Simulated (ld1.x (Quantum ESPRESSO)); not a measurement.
Cm (Z = 96): PAW pseudisation with PBEsol, fully relativistic reference atom.

ld1.x (Quantum ESPRESSO) 7.5 was run on this input:

```
&input
   title='Cm', zed=96., rel=2, dft='PBESOL', iswitch=3,
   config='[Rn] 5f7 6d1 7s2 7p0', rel_dist='average',
   nld=7, rlderiv=3.35, eminld=-6.0, emaxld=5.0, deld=0.02
 /
 &inputp
   pseudotype=3, lpaw=.true., tm=.true., lloc=-1, rcloc=1.45,
   nlcc=.true., new_core_ps=.true., rcore=0.80,
   which_augfun='PSQ', rmatch_augfun=1.25,
   file_pseudopw='Cm.UPF', file_wfcaegen='ae.wfc', file_wfcncgen='nc.wfc', file_beta='beta', file_chi='chi', file_wfcusgen='us.wfc'
 /
8
6S  1  0   2.00   0.00  2.30  2.65  0.0
7S  2  0   2.00   0.00  2.30  2.65  0.0
6P  2  1   6.00   0.00  2.20  2.50  0.0
7P  3  1   0.00   0.00  2.20  2.50  0.0
6D  3  2   1.00   0.00  2.45  3.10  0.0
6D  3  2   0.00   3.30  2.45  3.10  0.0
5F  4  3   7.00   0.00  1.40  1.80  0.0
5F  4  3   0.00   0.05  1.40  1.80  0.0
 &test
   configts(1)='5f7 6s2 6p6 6d1 7s2 7p0'
 /
```

Command:

```bash
ld1.x < Cm.in > Cm.out
```

The program printed (shortened: banner, matrices, multipoles, cross overlaps and the repeated all-electron block are left out):

```
Program LD1 v.7.5
 classical turning point too close to mesh           7           0          -1
 classical turning point too close to mesh           7           1           1
 classical turning point too close to mesh           7           1          -2
 classical turning point too close to mesh           5           3           3
 classical turning point too close to mesh           5           3          -4
 classical turning point too close to mesh           6           2           2
 classical turning point too close to mesh           6           2          -3
 classical turning point too close to mesh           7           1           1
 classical turning point too close to mesh           7           1          -2
 state nlj           6           2   1.5000000000000000       not converged
 state nlj           6           2   2.5000000000000000       not converged
 state nlj           7           1  0.50000000000000000       not converged
 state nlj           7           1   1.5000000000000000       not converged
 state nlj           5           3   2.5000000000000000       not converged
 state nlj           5           3   3.5000000000000000       not converged
 state nlj           6           2   1.5000000000000000       not converged
 state nlj           6           2   2.5000000000000000       not converged
 state nlj           7           1  0.50000000000000000       not converged
 state nlj           7           1   1.5000000000000000       not converged
     --------------------------- All-electron run ----------------------------

     Cm
     dirac relativistic calculation

     atomic number is 96.00
     dft =PBESOL   lsd =0 sic =0 latt =0  beta=0.20 tr2=1.0E-14
     Exchange-correlation= PBESOL
                           (   1   4  10   8   0   0   0)
     mesh =1295 r(mesh) = 100.54967 a.u. xmin = -7.00 dx = 0.01250
     1 Ry =  13.60569312 eV, c = 137.03599908

     n l j   nl                  e(Ry)          e(Ha)          e(eV)
     Spin orbit split results
     1 0 0.5 1S 1( 2.00)     -9452.0949     -4726.0474   -128602.3019
     2 0 0.5 2S 1( 2.00)     -1794.4724      -897.2362    -24415.0405
     2 1 0.5 2P 1( 2.00)     -1732.0782      -866.0391    -23566.1241
     2 1 1.5 2P 1( 4.00)     -1383.5349      -691.7674    -18823.9507
     3 0 0.5 3S 1( 2.00)      -459.2932      -229.6466     -6249.0022
     3 1 0.5 3P 1( 2.00)      -431.0522      -215.5261     -5864.7642
     3 1 1.5 3P 1( 4.00)      -349.8370      -174.9185     -4759.7749
     4 0 0.5 4S 1( 2.00)      -120.0840       -60.0420     -1633.8256
     4 1 0.5 4P 1( 2.00)      -107.2298       -53.6149     -1458.9361
     4 1 1.5 4P 1( 4.00)       -85.5933       -42.7966     -1164.5557
     3 2 1.5 3D 1( 4.00)      -306.1154      -153.0577     -4164.9123
     3 2 2.5 3D 1( 6.00)      -290.0638      -145.0319     -3946.5194
     5 0 0.5 5S 1( 2.00)       -27.3678       -13.6839      -372.3575
     5 1 0.5 5P 1( 2.00)       -22.2197       -11.1098      -302.3139
     5 1 1.5 5P 1( 4.00)       -16.8180        -8.4090      -228.8207
     4 2 1.5 4D 1( 4.00)       -65.4398       -32.7199      -890.3538
     4 2 2.5 4D 1( 6.00)       -61.5246       -30.7623      -837.0851
     6 0 0.5 6S 1( 2.00)        -4.0992        -2.0496       -55.7725
     5 2 1.5 5D 1( 4.00)        -9.3276        -4.6638      -126.9081
     5 2 2.5 5D 1( 6.00)        -8.5218        -4.2609      -115.9448
     4 3 2.5 4F 1( 6.00)       -34.9801       -17.4900      -475.9282
     4 3 3.5 4F 1( 8.00)       -33.9229       -16.9614      -461.5440
     6 1 0.5 6P 1( 2.00)        -2.5777        -1.2889       -35.0718
     6 1 1.5 6P 1( 4.00)        -1.7025        -0.8513       -23.1639
     5 3 2.5 5F 1( 3.00)        -0.5458        -0.2729        -7.4253
     5 3 3.5 5F 1( 4.00)        -0.4432        -0.2216        -6.0299
     6 2 1.5 6D 1( 0.40)        -0.1767        -0.0884        -2.4047
     6 2 2.5 6D 1( 0.60)        -0.1344        -0.0672        -1.8291
     7 0 0.5 7S 1( 2.00)        -0.3356        -0.1678        -4.5661
     7 1 0.5 7P 1( 0.00)        -0.1188        -0.0594        -1.6161
     7 1 1.5 7P 1( 0.00)        -0.0690        -0.0345        -0.9394
     Averaged results
     1 0     1S 1( 2.00)     -9452.0949     -4726.0474   -128602.3019
     2 0     2S 1( 2.00)     -1794.4724      -897.2362    -24415.0405
     2 1     2P 1( 6.00)     -1499.7160      -749.8580    -20404.6752
     3 0     3S 1( 2.00)      -459.2932      -229.6466     -6249.0022
     3 1     3P 1( 6.00)      -376.9087      -188.4544     -5128.1047
     4 0     4S 1( 2.00)      -120.0840       -60.0420     -1633.8256
     4 1     4P 1( 6.00)       -92.8055       -46.4027     -1262.6825
     3 2     3D 1(10.00)      -296.4845      -148.2422     -4033.8765
     5 0     5S 1( 2.00)       -27.3678       -13.6839      -372.3575
     5 1     5P 1( 6.00)       -18.6186        -9.3093      -253.3184
     4 2     4D 1(10.00)       -63.0907       -31.5453      -858.3926
     6 0     6S 1( 2.00)        -4.0992        -2.0496       -55.7725
     5 2     5D 1(10.00)        -8.8441        -4.4220      -120.3301
     4 3     4F 1(14.00)       -34.3760       -17.1880      -467.7087
     6 1     6P 1( 6.00)        -1.9943        -0.9971       -27.1332
     5 3     5F 1( 7.00)        -0.4871        -0.2436        -6.6280
     6 2     6D 1( 1.00)        -0.1514        -0.0757        -2.0594
     7 0     7S 1( 2.00)        -0.3356        -0.1678        -4.5661
     7 1     7P 1( 0.00)        -0.0856        -0.0428        -1.1650

     final scf error:  6.6E-15 reached in  38 iterations

     Etot =  -62717.750397 Ry,  -31358.875198 Ha, -853318.465262 eV

     Ekin =   78979.398502 Ry,   39489.699251 Ha, 1074569.459054 eV
     Encl = -163892.695701 Ry,  -81946.347850 Ha,-2229873.722807 eV
     Eh   =   23217.477422 Ry,   11608.738711 Ha,  315889.872894 eV
     Exc  =   -1021.930620 Ry,    -510.965310 Ha,  -13904.074403 eV

     normalization and overlap integrals

     s(1S/1S) =  1.000000  <r> =   0.0128  <r2> =    0.0002  r(max) =   0.0075
     s(2S/2S) =  1.000000  <r> =   0.0528  <r2> =    0.0034  r(max) =   0.0450
     s(2P/2P) =  1.000000  <r> =   0.0425  <r2> =    0.0023  r(max) =   0.0325
     s(2P/2P) =  1.000000  <r> =   0.0533  <r2> =    0.0035  r(max) =   0.0417
     s(3S/3S) =  1.000000  <r> =   0.1379  <r2> =    0.0219  r(max) =   0.1285
     s(3P/3P) =  1.000000  <r> =   0.1292  <r2> =    0.0196  r(max) =   0.1192
     s(3P/3P) =  1.000000  <r> =   0.1486  <r2> =    0.0257  r(max) =   0.1368
     s(4S/4S) =  1.000000  <r> =   0.2985  <r2> =    0.1007  r(max) =   0.2860
     s(4P/4P) =  1.000000  <r> =   0.2962  <r2> =    0.1000  r(max) =   0.2824
     s(4P/4P) =  1.000000  <r> =   0.3338  <r2> =    0.1266  r(max) =   0.3161
     s(3D/3D) =  1.000000  <r> =   0.1278  <r2> =    0.0192  r(max) =   0.1052
     s(3D/3D) =  1.000000  <r> =   0.1334  <r2> =    0.0208  r(max) =   0.1106
     s(5S/5S) =  1.000000  <r> =   0.6134  <r2> =    0.4208  r(max) =   0.5831
     s(5P/5P) =  1.000000  <r> =   0.6349  <r2> =    0.4529  r(max) =   0.5979
     s(5P/5P) =  1.000000  <r> =   0.7148  <r2> =    0.5736  r(max) =   0.6691
     s(4D/4D) =  1.000000  <r> =   0.3288  <r2> =    0.1245  r(max) =   0.3044
     s(4D/4D) =  1.000000  <r> =   0.3398  <r2> =    0.1328  r(max) =   0.3121
     s(6S/6S) =  1.000000  <r> =   1.3463  <r2> =    2.0258  r(max) =   1.2345
     s(5D/5D) =  1.000000  <r> =   0.7895  <r2> =    0.7079  r(max) =   0.7212
     s(5D/5D) =  1.000000  <r> =   0.8172  <r2> =    0.7584  r(max) =   0.7395
     s(4F/4F) =  1.000000  <r> =   0.3250  <r2> =    0.1232  r(max) =   0.2653
     s(4F/4F) =  1.000000  <r> =   0.3304  <r2> =    0.1272  r(max) =   0.2686
     s(6P/6P) =  1.000000  <r> =   1.5013  <r2> =    2.5368  r(max) =   1.3474
     s(6P/6P) =  1.000000  <r> =   1.7587  <r2> =    3.4924  r(max) =   1.5460
     s(5F/5F) =  1.000000  <r> =   1.2150  <r2> =    1.8232  r(max) =   0.9145
     s(5F/5F) =  1.000000  <r> =   1.2567  <r2> =    1.9668  r(max) =   0.9260
     s(6D/6D) =  1.000000  <r> =   3.0294  <r2> =   11.1577  r(max) =   2.1666
     s(6D/6D) =  1.000000  <r> =   3.3059  <r2> =   13.3927  r(max) =   2.3353
     s(7S/7S) =  1.000000  <r> =   3.8104  <r2> =   16.4503  r(max) =   3.2322
     s(7P/7P) =  1.000000  <r> =   5.1165  <r2> =   30.2386  r(max) =   4.1502
     s(7P/7P) =  1.000000  <r> =   6.2255  <r2> =   45.0095  r(max) =   4.9439

     ------------------------ End of All-electron run ------------------------

     --------------------- Generating PAW atomic setup --------------------

      Generating local potential from pseudized AE potential:
      Matching radius rcloc =   1.4500

      Local pseudo, rcloc= 1.434 Estimated cut-off energy=    12.22 Ry

      Computing core charge for nlcc:

       r > 0.81 : true rho core
      Core charge pseudized with two Bessel functions
      Integrated core pseudo-charge :  29.76

     Fully relativistic calculation: |psi|^2

     Wfc 6S LC norm =  0.99964693 SC norm =  0.00035307 missing  0.00000000
     Speed at rcutus      0.274 a.u.,  v/c =  0.002002,  (v/c)^2 = -0.00000401

     Wfc 7S LC norm =  0.99995999 SC norm =  0.00003825 missing  0.00000176
     Speed at rcutus      0.501 a.u.,  v/c =  0.003655,  (v/c)^2 =  0.00001336

     Wfc 6P LC norm =  0.99971779 SC norm =  0.00028220 missing  0.00000001
     Speed at rcutus      0.360 a.u.,  v/c =  0.002628,  (v/c)^2 = -0.00000690

     Wfc 6P LC norm =  0.99979488 SC norm =  0.00020495 missing  0.00000017
     Speed at rcutus      0.242 a.u.,  v/c =  0.001768,  (v/c)^2 = -0.00000313

     Wfc 7P LC norm =  0.99997938 SC norm =  0.00002041 missing  0.00000021
     Speed at rcutus      0.304 a.u.,  v/c =  0.002220,  (v/c)^2 =  0.00000493

     Wfc 7P LC norm =  0.99998602 SC norm =  0.00001199 missing  0.00000199
     Speed at rcutus      0.124 a.u.,  v/c =  0.000905,  (v/c)^2 =  0.00000082

     Wfc 6D LC norm =  0.99993091 SC norm =  0.00006906 missing  0.00000003
     Speed at rcutus      0.426 a.u.,  v/c =  0.003111,  (v/c)^2 =  0.00000968

     Wfc 6D LC norm =  0.99994224 SC norm =  0.00005449 missing  0.00000326
     Speed at rcutus      0.443 a.u.,  v/c =  0.003231,  (v/c)^2 =  0.00001044

     Wfc 5F LC norm =  0.99957966 SC norm =  0.00042034 missing  0.00000000
     Speed at rcutus      0.873 a.u.,  v/c =  0.006369,  (v/c)^2 =  0.00004057

     Wfc 5F LC norm =  0.99960106 SC norm =  0.00039878 missing  0.00000016
     Speed at rcutus      0.918 a.u.,  v/c =  0.006697,  (v/c)^2 =  0.00004484
      Wfc-us  6S rcutus= 2.680  Estimated cut-off energy=     8.21 Ry
      Wfc-us  7S rcutus= 2.680  Estimated cut-off energy=    16.62 Ry
      Wfc-us  6P rcutus= 2.486  Estimated cut-off energy=    14.10 Ry
      Wfc-us  6P rcutus= 2.486  Estimated cut-off energy=    13.62 Ry
      Wfc-us  7P rcutus= 2.486  Estimated cut-off energy=    26.11 Ry
      Wfc-us  7P rcutus= 2.486  Estimated cut-off energy=    23.96 Ry
      Wfc-us  6D rcutus= 3.113  Estimated cut-off energy=    11.82 Ry
      Wfc-us  6D rcutus= 3.113  Estimated cut-off energy=    11.73 Ry
      Wfc-us  6D rcutus= 3.113  Estimated cut-off energy=    12.23 Ry
      Wfc-us  6D rcutus= 3.113  Estimated cut-off energy=    11.92 Ry
      Wfc-us  5F rcutus= 1.796  Estimated cut-off energy=    49.66 Ry
      Wfc-us  5F rcutus= 1.796  Estimated cut-off energy=    49.53 Ry
      Wfc-us  5F rcutus= 1.796  Estimated cut-off energy=    58.51 Ry
      Wfc-us  5F rcutus= 1.796  Estimated cut-off energy=    55.33 Ry

     Required augmentation: PSQ   radius:    1.250000

     Q pseudized with Bessel functions
     Expected ecutrho=     365.6721 due to l1=  2   l2=  3

     Estimated PAW energy =-1183.387725 Ryd

     ------------------- End of pseudopotential generation -------------------

 classical turning point too close to mesh           7           0          -1
 classical turning point too close to mesh           7           1           1
 classical turning point too close to mesh           7           1          -2
 classical turning point too close to mesh           5           3           3
 classical turning point too close to mesh           5           3          -4
 classical turning point too close to mesh           6           2           2
 classical turning point too close to mesh           6           2          -3
 classical turning point too close to mesh           7           1           1
 classical turning point too close to mesh           7           1          -2
 state nlj           6           2   1.5000000000000000       not converged
 state nlj           6           2   2.5000000000000000       not converged
 state nlj           7           1  0.50000000000000000       not converged
 state nlj           7           1   1.5000000000000000       not converged
 state nlj           5           3   2.5000000000000000       not converged
 state nlj           5           3   3.5000000000000000       not converged
 state nlj           6           2   1.5000000000000000       not converged
 state nlj           6           2   2.5000000000000000       not converged
 state nlj           7           1  0.50000000000000000       not converged
 state nlj           7           1   1.5000000000000000       not converged
     Computing logarithmic derivative in   3.33483
     Computing logarithmic derivative in   3.33483
     Computing the partial wave expansion
     R is outside the sphere for l=    0 j= 0.50
     R is outside the sphere for l=    0 j= 0.50
     R is outside the sphere for l=    1 j= 0.50
     R is outside the sphere for l=    1 j= 0.50
     R is outside the sphere for l=    1 j= 1.50
     R is outside the sphere for l=    1 j= 1.50
     R is outside the sphere for l=    2 j= 1.50
     R is outside the sphere for l=    2 j= 1.50
     R is outside the sphere for l=    2 j= 2.50
     R is outside the sphere for l=    2 j= 2.50
     R is outside the sphere for l=    3 j= 2.50
     R is outside the sphere for l=    3 j= 2.50
     R is outside the sphere for l=    3 j= 3.50
     R is outside the sphere for l=    3 j= 3.50

     ---------------------- Testing the pseudopotential ----------------------

     Cm
     dirac relativistic calculation

     atomic number is 96.00   valence charge is 18.00
     dft = SLA  PW   PSX  PSC   lsd =0 sic =0 latt =0  beta=0.20 tr2=1.0E-14
     mesh =1295 r(mesh) = 100.54967 xmin = -7.00 dx = 0.01250

     n l  j  nl             e AE (Ry)       e PS (Ry)    De AE-PS (Ry)
     4 3 2.5 5F   1( 3.00)       -0.54575       -0.54575       -0.00001
     4 3 3.5 5F   1( 4.00)       -0.44319       -0.44319       -0.00000
     1 0 0.5 6S   1( 2.00)       -4.09920       -4.09920       -0.00000
     2 1 0.5 6P   1( 2.00)       -2.57773       -2.57773       -0.00000
     2 1 1.5 6P   1( 4.00)       -1.70252       -1.70252       -0.00000
     3 2 1.5 6D   1( 0.40)       -0.17674       -0.17674       -0.00000
     3 2 2.5 6D   1( 0.60)       -0.13444       -0.13444        0.00000
     2 0 0.5 7S   1( 2.00)       -0.33560       -0.33560        0.00000
     3 1 0.5 7P   1( 0.00)       -0.11878       -0.11878       -0.00000
     3 1 1.5 7P   1( 0.00)       -0.06904       -0.06904       -0.00000

     eps = 7.8E-15  iter =  7

     Etot =  -62717.750397 Ry,  -31358.875198 Ha, -853318.465262 eV
     Etotps = -1183.387733 Ry,    -591.693866 Ha,  -16100.810338 eV

     Ekin =     405.719659 Ry,     202.859830 Ha,    5520.097176 eV
     Encl =    -740.935266 Ry,    -370.467633 Ha,  -10080.937851 eV
     Ehrt =     173.758542 Ry,      86.879271 Ha,    2364.105404 eV
     Ecxc =   -1021.930668 Ry,    -510.965334 Ha,  -13904.075067 eV
     (Ecc =     -97.312595 Ry,     -48.656298 Ha,   -1324.005311 eV)

     ---------------------- End of pseudopotential test ----------------------
```

Generation and configuration tests took about 5.6 s on one core of a shared server CPU.

Transferability test of the new file with ld1.x, input:

```
&input
   title='Cm', zed=96., rel=2, dft='PBESOL', iswitch=2,
   config='[Rn] 5f7 6d1 7s2 7p0', rel_dist='average'
 /
 &test
   file_pseudo='Cm.UPF', nconf=8,
   configts(1)='5f7 6s2 6p6 6d1 7s2 7p0',
   configts(2)='5f7 6s2 6p6 6d1 7s1 7p0',
   configts(3)='5f7 6s2 6p6 6d1 7s0 7p0',
   configts(4)='5f7 6s2 6p6 6d0 7s0 7p0',
   configts(5)='5f6 6s2 6p6 6d2 7s1 7p0',
   configts(6)='5f7 6s2 6p6 6d1 7s1 7p1',
   configts(7)='5f8 6s2 6p6 6d0 7s1 7p0',
   configts(8)='5f7 6s2 6p6 6d1 7s1.5 7p0'
 /
```

```bash
ld1.x < Cm.test.in > Cm.test.out
```

Pseudopotential blocks of its output, shortened (energy terms left out; the distinct warnings before each block abridged to one line each):

```
     ---------------------- Testing the pseudopotential ----------------------

     n l  j  nl             e AE (Ry)       e PS (Ry)    De AE-PS (Ry)
     4 3 2.5 5F   1( 3.00)       -0.54575       -0.54575       -0.00001
     4 3 3.5 5F   1( 4.00)       -0.44319       -0.44319       -0.00000
     1 0 0.5 6S   1( 2.00)       -4.09920       -4.09920       -0.00000
     2 1 0.5 6P   1( 2.00)       -2.57773       -2.57773       -0.00000
     2 1 1.5 6P   1( 4.00)       -1.70252       -1.70252       -0.00000
     3 2 1.5 6D   1( 0.40)       -0.17674       -0.17674       -0.00000
     3 2 2.5 6D   1( 0.60)       -0.13444       -0.13444        0.00000
     2 0 0.5 7S   1( 2.00)       -0.33560       -0.33560        0.00000
     3 1 0.5 7P   1( 0.00)       -0.11878       -0.11878       -0.00000
     3 1 1.5 7P   1( 0.00)       -0.06904       -0.06904       -0.00000

     eps = 5.6E-16  iter =  7

     Etot =  -62717.750397 Ry,  -31358.875198 Ha, -853318.465261 eV
     Etotps = -1183.387733 Ry,    -591.693867 Ha,  -16100.810344 eV

     ---------------------- End of pseudopotential test ----------------------

          Warning: convergence not achieved
     Warning: n=1, l=0 expected 0 nodes, found 1
     Warning: n=2, l=1 expected 0 nodes, found 1
     ---------------------- Testing the pseudopotential ----------------------

     n l  j  nl             e AE (Ry)       e PS (Ry)    De AE-PS (Ry)
     4 3 2.5 5F   1( 3.00)       -1.01777       -1.03250        0.01473  !
     4 3 3.5 5F   1( 4.00)       -0.91493       -0.92899        0.01406  !
     1 0 0.5 6S   1( 2.00)       -4.57273       -4.58287        0.01014  !
     2 1 0.5 6P   1( 2.00)       -3.05141       -3.05903        0.00763  !
     2 1 1.5 6P   1( 4.00)       -2.17488       -2.17995        0.00508  !
     3 2 1.5 6D   1( 0.40)       -0.61045       -0.61109        0.00064
     3 2 2.5 6D   1( 0.60)       -0.55880       -0.55911        0.00031
     2 0 0.5 7S   1( 1.00)       -0.72909       -0.72845       -0.00064
     3 1 0.5 7P   1( 0.00)       -0.46369       -0.46353       -0.00015
     3 1 1.5 7P   1( 0.00)       -0.38057       -0.38013       -0.00044

     eps = 5.5E-06  iter =201

     Etot =  -62717.222027 Ry,  -31358.611014 Ha, -853311.276430 eV
     Etotps = -1182.857156 Ry,    -591.428578 Ha,  -16093.591467 eV
     dEtot_ae =       0.528369 Ry
     dEtot_ps =       0.530578 Ry,   Delta E=      -0.002208 Ry

     ---------------------- End of pseudopotential test ----------------------

          Warning: convergence not achieved
     ---------------------- Testing the pseudopotential ----------------------

     n l  j  nl             e AE (Ry)       e PS (Ry)    De AE-PS (Ry)
     4 3 2.5 5F   1( 3.00)       -1.56229       -1.57936        0.01707  !
     4 3 3.5 5F   1( 4.00)       -1.45892       -1.47517        0.01625  !
     1 0 0.5 6S   1( 2.00)       -5.12009       -5.13126        0.01117  !
     2 1 0.5 6P   1( 2.00)       -3.59779       -3.60676        0.00897  !
     2 1 1.5 6P   1( 4.00)       -2.71672       -2.72234        0.00562  !
     3 2 1.5 6D   1( 0.40)       -1.10227       -1.10278        0.00050
     3 2 2.5 6D   1( 0.60)       -1.04120       -1.04133        0.00014
     2 0 0.5 7S   1( 0.00)       -1.15979       -1.15777       -0.00201
     3 1 0.5 7P   1( 0.00)       -0.84854       -0.84989        0.00135
     3 1 1.5 7P   1( 0.00)       -0.73389       -0.73209       -0.00180

     eps = 4.1E-05  iter =201

     Etot =  -62716.280315 Ry,  -31358.140157 Ha, -853298.463777 eV
     Etotps = -1147.083492 Ry,    -573.541746 Ha,  -15606.865973 eV
     dEtot_ae =       1.470082 Ry
     dEtot_ps =      36.304242 Ry,   Delta E=     -34.834160 Ry

     ---------------------- End of pseudopotential test ----------------------
```

The test run then stopped with an error in new_paw_hamiltonian: “negative rho”.
